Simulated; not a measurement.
Values are calculated unless marked as measured or tabulated.
Rh21+, configuration [Ar] 3d5.75 4f0.25 (fractional occupations, a model configuration). Level of theory: non-relativistic Kohn-Sham, r2SCAN, spin-polarised, spherical densities, point nucleus; open shells are filled with parallel spins first (spin-orbit coupling, left out, can overturn this in heavy ions); meta-GGA in the generalised Kohn-Sham scheme; relativity is left out, which matters for an element this heavy (a radial shooting solver on a logarithmic mesh with Libxc functionals).

Normalised radial functions P(r) = r R(r), r in bohr:

```
   r/bohr * 3s up (the largest magnitude, 1.86, reaches the edge; | marks zero)
 0.002064                             | *
 0.002327                             |  *
 0.002624                             |  *
 0.002958                             |  *
 0.003362                             |   *
 0.003791                             |   *
 0.004274                             |   *
 0.004858                             |    *
 0.005477                             |    *
 0.006176                             |     *
 0.007019                             |     *
 0.007914                             |      *
 0.008923                             |      *
  0.01006                             |       *
  0.01143                             |       *
  0.01289                             |        *
  0.01454                             |        *
  0.01652                             |        *
  0.01863                             |        *
    0.021                             |        *
  0.02387                             |       *
  0.02691                             |      *
  0.03035                             |     *
  0.03421                             |   *
  0.03889                             | *
  0.04384                             *
  0.04943                          *  |
  0.05618                       *     |
  0.06335                    *        |
  0.07142                  *          |
  0.08118               *             |
  0.09153              *              |
   0.1032              *              |
   0.1164              *              |
   0.1322                 *           |
   0.1491                     *       |
   0.1681                          *  |
   0.1911                             |   *
   0.2154                             |          *
   0.2429                             |                *
   0.2761                             |                      *
   0.3113                             |                         *
   0.3509                             |                          *
   0.3957                             |                         *
   0.4497                             |                      *
   0.5071                             |                  *
   0.5717                             |             *
   0.6498                             |        *
   0.7326                             |     *
    0.826                             |  *
   0.9388                             | *
    1.059                             |*
    1.193                             *
    1.346                             *
    1.529                             *
    1.724                             *
    1.944                             *
     2.21                             *
    2.491                             *
```

3s up: eigenvalue -1226.7 eV, 2 radial nodes at r = 0.0439, 0.177 bohr, <r> = 0.381 bohr, 90 % of the charge inside 0.556 bohr.

Time and hardware: the run behind this took 0.15 s of wall time on one thread (processor not recorded).
